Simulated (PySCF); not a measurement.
A PySCF script (with the pyscf-properties extension) for the NMR shieldings of SMILES [BH3-][P@+]1(C(C)(C)C)C=C1F, C6H13BFP, on a GFN2-xTB geometry:

```python
import basis_set_exchange as bse
import numpy as np
from pyscf import gto, dft
from pyscf.prop import nmr

atoms = """
B     2.173646   -1.600924   -0.068881
P     1.035189   -0.069198    0.284215
C    -0.771154    0.057531   -0.250760
C    -1.542898   -0.911181    0.644589
C    -1.316002    1.473479   -0.122420
C    -0.804886   -0.407545   -1.705172
C     1.663016    1.638718    0.581182
C     1.239572    1.056787    1.686344
F     1.153811    1.292080    2.984812
H     1.571244   -2.534136    0.352763
H     2.296279   -1.615020   -1.250557
H     3.167349   -1.339816    0.524954
H    -1.510523   -0.579956    1.682266
H    -1.107150   -1.908195    0.587628
H    -2.585408   -0.972121    0.335178
H    -0.721087    2.171848   -0.708910
H    -1.311535    1.803483    0.914670
H    -2.342001    1.507302   -0.485751
H    -1.829589   -0.446527   -2.072126
H    -0.236417    0.275997   -2.335025
H    -0.365193   -1.399695   -1.794663
H     2.133328    2.526475    0.214815
"""
names = dict.fromkeys(["B", "P", "C", "F", "H"], "pcSseg-1")
basis = {el: gto.basis.parse(bse.get_basis(n, elements=[el], fmt="nwchem")) for el, n in names.items()}
mol = gto.M(atom=atoms, basis=basis, charge=0, verbose=0)
mf = dft.RKS(mol, xc="PBE0")
mf.grids.level = 2
mf.grids.alignment = dft.numint.BLKSIZE   # the property module wants whole blocks of grid points
mf.conv_tol = 1e-9
mf.kernel()

calc = nmr.RKS(mf)   # GIAO
C = mf.mo_coeff
Co = C[:, mf.mo_occ > 0]
resp = mf.gen_response(singlet=True, hermi=2)
def vind(x):   # induced exchange potential for any number of trial vectors
    d = np.einsum("pi,xij,qj->xpq", C, 2 * x.reshape(-1, C.shape[1], Co.shape[1]), Co, optimize=True)
    return np.einsum("xpq,pi,qj->xij", resp(d - d.transpose(0, 2, 1)), C, Co, optimize=True).ravel()
mo1, _ = nmr.rhf.solve_mo1(calc, with_cphf=vind)
sigma = calc.kernel(mo1)
for i, s in enumerate(sigma):   # ppm
    print("%2d %-2s %9.2f" % (i, mol.atom_pure_symbol(i), np.trace(s) / 3))
```

Q: What are the results?

A: 
```
 0 B     147.65
 1 P     334.69
 2 C     144.59
 3 C     158.80
 4 C     155.23
 5 C     160.48
 6 C      84.05
 7 C       6.69
 8 F     281.93
 9 H      30.29
10 H      30.31
11 H      31.09
12 H      30.70
13 H      29.90
14 H      30.63
15 H      30.95
16 H      30.82
17 H      30.58
18 H      30.63
19 H      30.58
20 H      29.96
21 H      25.16
```

These numbers come from an equivalent density-fitted implementation of the same equations, which agrees with the script to about 0.01 ppm for H and up to a few tenths of a ppm for heavy atoms, so last digits may differ.

Size and cost of the density-fitted run: 225 basis functions, about 2.5 core-minutes.
